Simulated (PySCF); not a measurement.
Highest harmonic wavenumber (cm⁻¹) of eight halogen compounds: PBE-D3(BJ) beside B3LYP-D3(BJ), computed with PySCF for isolated molecules in the bases named; differences from unrounded values. The eight are the first of their class met in an unordered collection, after screening for sound electronic states; none was chosen by its value. Each level has its own optimised geometry.

```tsv
molecule	basis	B3LYP-D3(BJ)
C4H5Cl, SMILES C=CC(=C)Cl	def2-SVP	3266
1,1,2,2-tetrafluoroethane (C2H2F4), SMILES FC(F)C(F)F	def2-SVP	3085
C4H6ClF, SMILES Cl[C@@H](F)CC=C	def2-SVP	3229
C₄H₆ClF, SMILES [C@H]1(C[C@@]1(F)C)Cl	def2-SVP	3230
selenium hexafluoride (F6Se), SMILES F[Se](F)(F)(F)(F)F	def2-SVP	778
C₄H₂BrCl, SMILES C#C/C=C(/Cl)Br	def2-SVP	3470
1-chloro-1,3-difluorobuta-1,2-diene (C₄H₃ClF₂), SMILES CC(F)=C=C(F)Cl	def2-SVP	3163
C4H4ClF, SMILES C=C=C(F)CCl	def2-SVP	3189
```

Task: Estimate the PBE-D3(BJ) values and say how PBE-D3(BJ) differs from B3LYP-D3(BJ) over the set. (The exact figures need the calculation; the answer reports its results.)

Result: 
```csv
molecule,PBE-D3(BJ),difference
"C4H5Cl, SMILES C=CC(=C)Cl",3206,-60
"1,1,2,2-tetrafluoroethane (C2H2F4), SMILES FC(F)C(F)F",2993,-92
"C4H6ClF, SMILES Cl[C@@H](F)CC=C",3169,-60
"C₄H₆ClF, SMILES [C@H]1(C[C@@]1(F)C)Cl",3169,-61
"selenium hexafluoride (F6Se), SMILES F[Se](F)(F)(F)(F)F",744,-34
"C₄H₂BrCl, SMILES C#C/C=C(/Cl)Br",3407,-63
"1-chloro-1,3-difluorobuta-1,2-diene (C₄H₃ClF₂), SMILES CC(F)=C=C(F)Cl",3110,-54
"C4H4ClF, SMILES C=C=C(F)CCl",3120,-69
```
PBE-D3(BJ) lies below B3LYP-D3(BJ) in 8 and above it in 0 of the eight; the mean signed difference is -62 and the largest -92 cm⁻¹.
